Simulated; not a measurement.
The program was given this input:
Input:
```yaml
crystal:
  periodic: [false, false, false]
  atoms:
    - {symbol: C, position_ang: [0.00128034, -0.21316871, -1.07804677]}
    - {symbol: Cl, position_ang: [-0.00067229, 0.11193254, 0.56607046]}
    - {symbol: H, position_ang: [0.94272613, -0.30818573, -1.57707968]}
    - {symbol: H, position_ang: [-0.93897920, -0.31565514, -1.57783752]}
basis:
  gaussian:
    orbitals: 3-21G.json
hamiltonian:
  xc: {name: B2PLYP}
magnetization: {spin_polarized: true, initial_magnetization: 1}
```
The basis file holds 3-21G in the JSON format of the Basis Set Exchange.

What does this run give for the number of basis functions, total energy, SCF-reference <S^2>, MP2 correlation energy (in full, before B2PLYP scales it by 0.27 in the total energy)?


```
Item                             Result
-------------------------  ------------
number of basis functions            26
total energy               -496.7576 Eh
SCF-reference <S^2>               0.756
MP2 correlation energy       -0.1491 Eh
```
